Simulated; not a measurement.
Reaction (formal exchange of groups at a C–C bond): `C[CH2][Cd][NH2]` + `[NH2][AlH][OH]` → `[CH3][Al]([NH2])[OH]` + `[CH3][Cd][NH2]`

Gas-phase electronic energies from the program, PBE0-D4/def2-TZVP geometries. CBS: MP2 limit from def2 TZ/QZ plus the TZ coupled-cluster correction, frozen cores. This one scheme is used for every species. Functionals use def2-TZVPP. Elements past krypton have def2 core potentials. For Cd outer-core shells are correlated without core-valence functions, which leaves a few kJ/mol of doubt a bond. Each species was taken in one conformer, which may not be the lowest.

`C[CH2][Cd][NH2]`:

Cartesian coordinates in Å:
```
C 0.098 1.812 -0.633
C 0.137 0.361 -1.100
Cd -0.111 -1.073 0.429
N -0.502 -2.401 1.902
H 0.889 2.033 0.088
H 0.228 2.507 -1.471
H -0.851 2.065 -0.154
H 1.085 0.145 -1.599
H -0.647 0.178 -1.840
H -0.367 -3.369 1.634
H 0.040 -2.258 2.745
```

`[NH2][AlH][OH]`:

Z-matrix (Å, degrees):
```
N
Al 1 1.760
H 1 1.006 2 124.4
H 1 1.007 2 125.1 3 -180.0
O 2 1.698 1 116.8 3 -180.0
H 2 1.579 1 120.8 3 -0.1
H 5 0.955 2 123.2 1 180.0
```

`[CH3][Al]([NH2])[OH]`:

Cartesian coordinates in Å:
```
C 0.183 1.360 0.925
Al -0.298 -0.228 -0.082
N 0.895 -1.125 -1.034
O -1.917 -0.746 -0.033
H -0.104 1.259 1.976
H -0.340 2.240 0.540
H 1.255 1.568 0.888
H 1.866 -0.869 -1.100
H 0.720 -1.951 -1.583
H -2.258 -1.508 -0.497
```

`[CH3][Cd][NH2]`:

Cartesian coordinates in Å:
```
C -0.401 -0.040 -1.726
Cd 0.101 0.046 0.306
N 0.672 0.257 2.229
H -1.060 0.789 -1.987
H -0.913 -0.976 -1.954
H 0.498 0.025 -2.341
H 1.191 -0.530 2.599
H -0.090 0.429 2.874
```

```
         level  ΔE (kJ/mol)
     r2SCAN-D4        -65.5
    r2SCAN0-D4        -65.4
       ωB97M-V        -64.9
MP2/def2-TZVPP        -61.5
```

(1) What does CCSD(T)/CBS give? (An estimate is asked.)

Largest T1 diagnostic among the species: 0.013.

Results:

(1) The calculation gave: -62.7 kJ/mol. The listed levels differ from it by -2.8, -2.7, -2.2, 1.2 kJ/mol.

Leaving LDA and LC-ωPBE aside and taking each functional with its dispersion term where it has one, the values, not all of them listed here, spread over 9.1 kJ/mol, from r2SCANh-D4 to B97M-V. At CCSD(T), def2-SVP lies +17.2 kJ/mol from the extrapolated value and def2-TZVPP +2.3 kJ/mol.

CCSD(T)/CBS has its own doubt, a few kJ/mol and more with outer-core shells, so smaller differences from it don't rank the levels.

Wall times of runs on species here (7 to 11 atoms): LC-wPBE/def2-TZVPP single point (3 runs), 1.1 to 3.4 s each; CCSD(T)/def2-SVP single point (4 runs), 2.1 to 11 s each; r2SCANh-D4/def2-TZVPP single point (4 runs), 1.7 to 4.5 s each; B97M-V/def2-TZVPP single point (4 runs), 2.8 to 9.5 s each; PBE0-D4/def2-TZVP relaxation (4 runs), 9.5 to 64 s each; PBE0-D4/def2-TZVP vibrational analysis (4 runs), 32 s to 2.2 min each. They ran on 2 to 4 threads of Intel Xeon Platinum 8259CL (where recorded). Some hosts were shared, so the times are rough. The program was a development build.
